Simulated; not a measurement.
Gas-phase electronic energies from the program, PBE0-D4/def2-TZVP geometries. CBS: MP2 limit from def2 TZ/QZ plus the TZ coupled-cluster correction, frozen cores. DFT in def2-TZVPP. B3LYP here is the variant with VWN-RPA as its local correlation; programs differ in this. For Ga, Se outer-core shells are correlated without core-valence functions, which leaves a few kJ/mol of doubt a bond. Scalar relativity is left out up to krypton. Each species was taken in one conformer, which may not be the lowest.

Reaction (formal exchange of groups at the Se–Ga bond): `[CH3][Ga]([F])[SeH]` + `FC1O[SiH2]1` → `FC1([SeH])O[SiH2]1` + `[CH3][GaH][F]`

Is it downhill or uphill in electronic energy at CCSD(T)/CBS, and by how much? (An estimate is asked.)

The program gave: Uphill: ΔE = +36.8 kcal/mol.

What do these levels give: PBE-D4, B3LYP-D4, PBE, r2SCAN, B3LYP, HF/def2-TZVPP, MP2/def2-TZVPP, SCS-MP2/def2-TZVPP, MP2/def2-QZVPP, HF/CBS(def2), MP2/CBS(def2), CCSD/CBS(def2)? (Best estimate.)

Computed: PBE-D4 34.6, B3LYP-D4 35.7, PBE 35.2, r2SCAN 36.4, B3LYP 36.7, HF/def2-TZVPP 40.6, MP2/def2-TZVPP 36.7, SCS-MP2/def2-TZVPP 36.4, MP2/def2-QZVPP 36.7, HF/CBS(def2) 40.2, MP2/CBS(def2) 36.9, CCSD/CBS(def2) 37.6 kcal/mol.

Largest T1 diagnostic among the species: 0.015.

In def2-TZVPP, CCSD(T) changes the Hartree–Fock value by −4.0 kcal/mol (the triples alone add −0.7 kcal/mol) and MP2 changes it by −3.9 kcal/mol. From PBE to PBE0 (25 % exact exchange), in def2-TZVPP and without D4, ΔE moves by +1.8 kcal/mol.

Wall times of runs on species here (7 to 8 atoms): PBE-D4/def2-TZVPP single point (4 runs), 1.2 to 5.5 s each on 2 to 4 threads; PBE0-D4/def2-TZVP vibrational analysis (3 runs), 39 to 85 s each on 2 to 4 threads, plus one NVIDIA H100 GPU for one of the runs. They ran on AMD EPYC 7R13 or Arm Neoverse V1 (where recorded). Some hosts and some GPUs were shared, so the times are rough. The program was a development build.
